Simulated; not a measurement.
Reaction (redistribution): `O[SiH](O)[NH][GeH3]` + `C[O][Al]([CH3])[F]` → `[CH3][Al]([F])[O][GeH3]` + `CN[SiH](O)O`

Program: an electronic-structure code. Geometries: PBE0-D4/def2-TZVP. ΔE: electronic, gas phase. CBS: MP2 limit from def2 TZ/QZ plus the TZ coupled-cluster correction, frozen cores. DFT in def2-TZVPP. For Ge outer-core shells are correlated without core-valence functions, which leaves a few kJ/mol of doubt a bond. Scalar relativity is left out up to krypton. Each species was taken in one conformer, which may not be the lowest.

| level | ΔE (kcal/mol) | difference from CCSD(T)/CBS |
| --- | --- | --- |
| r2SCAN-D4 | -10.7 | 0.1 |
| PBE0-D4 | -10.4 | 0.4 |
| ωB97M-V | -10.7 | 0.1 |
| B2PLYP | -11.3 | -0.5 |
| PBE | -10.4 | 0.4 |
| PBE0 | -10.7 | 0.1 |
| CCSD/def2-TZVPP | -11.0 | -0.2 |
| CCSD(T)/def2-TZVPP | -10.9 | -0.1 |
| HF/def2-QZVPP | -12.2 | -1.4 |
| MP2/def2-QZVPP | -11.4 | -0.6 |
| CCSD(T)/CBS | -10.8 | 0 |

Largest T1 diagnostic among the species: 0.012.

CCSD(T)/CBS has its own doubt, a few kJ/mol and more with outer-core shells, so smaller differences from it don't rank the levels.

Wall-clock times of runs on species here: CCSD(T)/def2-TZVPP single point (4 runs), 8 s to 6 min each. They ran on 2 to 4 threads of various AMD EPYC and Arm Neoverse processors, plus one NVIDIA H100 GPU for one of the runs. Shared hosts and GPUs; development build.
